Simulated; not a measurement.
Reactions of CdClHO (`[OH][Cd][Cl]`).

Calculated with an electronic-structure code (gas phase, PBE0-D4/def2-TZVP geometries, no zero-point term in ΔE). CCSD(T)/CBS adds triple-zeta CCSD(T) − MP2 to the extrapolated MP2 energy (def2 sets, frozen cores). This one scheme is used for every species. Functionals use def2-TZVPP. def2 core potentials past Kr. For Br, Cd, Mo, Sn outer-core shells are correlated without core-valence functions, which leaves a few kJ/mol of doubt a bond. Scalar relativity is left out up to krypton. One conformer a species, not always the lowest.

```json
{"reaction": "`[OH][Cd][Cl]` + `CSB(C)Br` → `[Cl][Cd][Br]` + `CSB(C)O`", "CCSD/CBS(def2) (kJ/mol)": "-175", "PBE0-D4 (kJ/mol)": "-174", "PBE-D4 (kJ/mol)": "-158", "HF/CBS(def2) (kJ/mol)": "-215", "CCSD(T)/CBS(def2) (kJ/mol)": "-168"}
{"reaction": "`[OH][Cd][Cl]` + `C[O][SnH]([Cl])[S]C` → `C[O][Cd][OH]` + `C[S][SnH]([Cl])[Cl]`", "CCSD/CBS(def2) (kJ/mol)": "62", "PBE0-D4 (kJ/mol)": "53", "PBE-D4 (kJ/mol)": "45", "HF/CBS(def2) (kJ/mol)": "71", "CCSD(T)/CBS(def2) (kJ/mol)": "60"}
{"reaction": "`[OH][Cd][Cl]` + `CNC` → `C[N](C)[Cd][OH]` + HCl", "CCSD/CBS(def2) (kJ/mol)": "151", "PBE0-D4 (kJ/mol)": "144", "PBE-D4 (kJ/mol)": "130", "HF/CBS(def2) (kJ/mol)": "189", "CCSD(T)/CBS(def2) (kJ/mol)": "143"}
{"reaction": "`[OH][Cd][Cl]` + H–F → `[OH][Cd][F]` + HCl", "CCSD/CBS(def2) (kJ/mol)": "91", "PBE0-D4 (kJ/mol)": "89", "PBE-D4 (kJ/mol)": "77", "HF/CBS(def2) (kJ/mol)": "94", "CCSD(T)/CBS(def2) (kJ/mol)": "90"}
{"reaction": "`[OH][Cd][Cl]` + `O[SiH2][SiH](Cl)Cl` → `[Cl][Cd][Cl]` + `O[SiH2][SiH](O)Cl`", "CCSD/CBS(def2) (kJ/mol)": "-118", "PBE0-D4 (kJ/mol)": "-111", "PBE-D4 (kJ/mol)": "-97", "HF/CBS(def2) (kJ/mol)": "-145", "CCSD(T)/CBS(def2) (kJ/mol)": "-112"}
{"reaction": "`[OH][Cd][Cl]` + `[OH][Mo]([F])(=[S])=[S]` → `[OH][Cd][F]` + `[OH][Mo](=[S])(=[S])[Cl]`", "CCSD/CBS(def2) (kJ/mol)": "69", "PBE0-D4 (kJ/mol)": "73", "PBE-D4 (kJ/mol)": "67", "HF/CBS(def2) (kJ/mol)": "89", "CCSD(T)/CBS(def2) (kJ/mol)": "65"}
```

Largest T1 diagnostic: 0.025, for `[OH][Mo]([F])(=[S])=[S]`.

Wall times of runs on species here (2 to 13 atoms): PBE-D4/def2-TZVPP single point (17 runs), 0.2 to 3.8 s each on 2 to 4 threads, plus one NVIDIA H100 GPU for one of the runs; PBE0-D4/def2-TZVP vibrational analysis (13 runs), 1.2 s to 3.2 min each on 2 to 4 threads. They ran on various AMD EPYC and Arm Neoverse processors (where recorded). Some hosts and some GPUs were shared, so the times are rough. The program was a development build.
